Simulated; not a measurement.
Reactions of CH4BClSe (`C[Se]BCl`).

Calculated with an electronic-structure code (gas phase, PBE0-D4/def2-TZVP geometries, no zero-point term in ΔE). CBS: MP2 limit from def2 TZ/QZ plus the TZ coupled-cluster correction, frozen cores. This one scheme is used for every species. For As, Se outer-core shells are correlated without core-valence functions, which leaves a few kJ/mol of doubt a bond. Scalar relativity is left out up to krypton. One conformer a species, not always the lowest. Close contacts that the SMILES don't draw, and that count in the energies: O···B 1.66 Å in `BC(O)O`; O···B 1.70 Å in `BC(O)OBCl`.

```tsv
reaction	CCSD(T)/CBS(def2) (eV)
`C[Se]BCl` + `C=C[SiH2]Cl` → `C=CBCl` + `C[Se][SiH2]Cl`	-0.08
`C[Se]BCl` + `BC(O)O` → `BC(O)OBCl` + `C[SeH]`	-0.44
`C[Se]BCl` + `[SiH3]P` → `[SiH3]BCl` + `C[Se]P`	?
`C[Se]BCl` + silanol → `[SiH3]OBCl` + `C[SeH]`	-0.61
`C[Se]BCl` + arsine → `C[Se][AsH2]` + `BCl`	0.53
`C[Se]BCl` + `BB(C)F` → `CB(F)BCl` + `B[Se]C`	?
`C[Se]BCl` + `N=CCl` → `C/N=C/Cl` + `ClB[SeH]`	0.19
`C[Se]BCl` + `FC(F)(F)[SiH2]Cl` → `C[Se]B(Cl)Cl` + `FC(F)(F)[SiH3]`	0.13
`C[Se]BCl` + `CNCN` → `C[Se]CN` + `CNBCl`	-0.84
`C[Se]BCl` + SiH₄ → `C[Se][SiH3]` + `BCl`	?
```

(1) Fill in the missing values. (An estimate is asked.)

Largest T1 diagnostic: 0.014, for `[SiH3]BCl`.

## Answers

(1) Computed: `C[Se]BCl` + `[SiH3]P` → `[SiH3]BCl` + `C[Se]P`: +1.07 eV; `C[Se]BCl` + `BB(C)F` → `CB(F)BCl` + `B[Se]C`: -0.18 eV; `C[Se]BCl` + SiH₄ → `C[Se][SiH3]` + `BCl`: +0.27 eV.

Wall-clock times of runs on species here (4 to 12 atoms): PBE0-D4/def2-TZVP relaxation (29 runs), 1.4 s to 5.4 min each; PBE0-D4/def2-TZVP vibrational analysis (28 runs), 3.1 s to 4 min each. They ran on 2 to 4 threads of various AMD EPYC, Arm Neoverse and Intel Xeon processors (where recorded). Some hosts were shared, so the times are rough. The program was a development build.
